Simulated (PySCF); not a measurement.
vanadium atom (V), quartet.

Here is a job for PySCF.
```python
from pyscf import gto, scf, dft

mol = gto.M(
    atom='''
V     0.000000    0.000000    0.000000
''',
    basis='cc-pvdz',
    charge=0,
    spin=3,
    verbose=4,
)

mf = dft.UKS(mol)
mf.xc = 'b3lyp'
mf.kernel()
```

### Question
What is the computed total energy (B3LYP/cc-pVDZ)?

### Answer
-943.9268 Eh

### Question
Give the HOMO energy at the level B3LYP/cc-pVDZ.

### Answer
-4.82 eV

### Question
Give the number of basis functions at the level B3LYP/cc-pVDZ.

### Answer
43

These values belong to the state on which the SCF converged, which isn't shown to be the lowest.
